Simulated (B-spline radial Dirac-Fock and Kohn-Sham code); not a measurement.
## Rn: input and output of one calculation

ΔSCF core binding energies without Breit or QED terms, calculated with a radial atomic solver. Keys: rel is the Hamiltonian (dirac, or spin-free x2c and nr, where L3 and M5 stand for the whole 2p and 3d shells), method is hf or an exchange,correlation pair (spin-unpolarised, also for the hole states), nuc the nuclear model, radius_factor scales its radius, rmax is the box in bohr, h the logarithmic mesh step, order the B-spline order, points the quadrature points per cell, c_factor scales the speed of light, and damp, ndamp, maxit and tol steer the iteration. The run stops when the commutator error falls below 10·tol·max(1, Z/10), or the numerical noise floor, and the energy has settled to about 1e-8 Ha; the virial ratio is −V/T.

Input (task.json):

```json
{"items": [{"Z": 86, "q": 0, "cfg": [[1, 0, 2], [2, 0, 2], [2, 1, 6], [3, 0, 2], [3, 1, 6], [3, 2, 10], [4, 0, 2], [4, 1, 6], [4, 2, 10], [4, 3, 14], [5, 0, 2], [5, 1, 6], [5, 2, 10], [6, 0, 2], [6, 1, 6]], "A": 222, "rrms": 5.6915, "do": "settings", "holes": ["K", "L3", "M5"],
  "settings": [{"rel": "nr", "method": "hf", "nuc": "fermi", "radius_factor": 1.0, "rmax": 45.0, "h": 0.3, "order": 8, "points": 10, "c_factor": 1.0, "maxit": 60, "damp": 0.5, "ndamp": 3, "tol": 1e-08}]}]}
```

Command: `python xray2_run.py task.json out`

Ground-state iterations:

```
iter   energy (Ha)        error
   1   -21864.49376903  3.68e+00
   2   -21866.04155897  3.08e-01
   3   -21866.75091756  5.69e-02
   4   -21866.77023932  1.91e-02
   5   -21866.77177975  4.53e-03
   6   -21866.77198645  1.63e-03
   7   -21866.77201555  2.42e-04
   8   -21866.77201764  1.49e-05
   9   -21866.77201765  2.75e-06
  10   -21866.77201765  3.95e-07
```

The ground state converged in 10 iterations, with total energy -21866.77202 Ha, virial ratio 2.00000 and highest orbital energy -11.65 eV. ΔSCF binding energies: K (1s) 87816.2 eV, L3 (2p3/2) 14546.3 eV, M5 (3d5/2) 2977.7 eV.
